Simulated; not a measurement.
System: AsF₂, charge 0, doublet. AsF2 (SMILES [As](F)F, doublet).
B3LYP-D3(BJ)/def2-TZVP minimum from the program:
```xyz
3

As    -0.1465    -0.2056     0.3218
F      1.3359    -0.3721    -0.5823
F     -0.7986     1.1258    -0.5975
```
Charge 0, spin multiplicity 2.

Property: atomisation energy (electronic, to ground-state atoms), in kJ/mol. UHF or UKS for unpaired electrons; spin-orbit terms are left out. Correlated methods leave the cores frozen (noble-gas shells, and filled d and f shells in the p block). No relativity. CBS(X,Y): correlation extrapolated as X^-3, Hartree-Fock from the larger set (Q,5: extrapolated as (X+1)exp(-9√X)). A bracket is a step between two methods taken in the basis named. Double hybrids freeze cores in their MP2 part.

CCSD(T)/CBS(cc-pVQZ,cc-pV5Z) + [CCSDT(Q) - CCSD(T)]/cc-pVTZ gives 866.3 kJ/mol.

**Question.** How far off this value is PBE/def2-TZVPD, in which direction, and which of these levels come nearer: r2SCAN/def2-TZVPD, B3LYP/def2-TZVPD, PBE0/def2-TZVPD, wB97M-V/def2-TZVPD, B2PLYP/def2-TZVPD, CCSD(T)/CBS(cc-pVQZ,cc-pV5Z)?

**Answer.** PBE gives 922.7 kJ/mol, 56.4 kJ/mol above it. Differences of the others: r2SCAN/def2-TZVPD 6.7; B3LYP/def2-TZVPD 1.2; PBE0/def2-TZVPD -18.9; wB97M-V/def2-TZVPD 2.4; B2PLYP/def2-TZVPD -3.3; CCSD(T)/CBS(cc-pVQZ,cc-pV5Z) -1.1 kJ/mol. Nearer than PBE: r2SCAN/def2-TZVPD, B3LYP/def2-TZVPD, PBE0/def2-TZVPD, wB97M-V/def2-TZVPD, B2PLYP/def2-TZVPD, CCSD(T)/CBS(cc-pVQZ,cc-pV5Z).
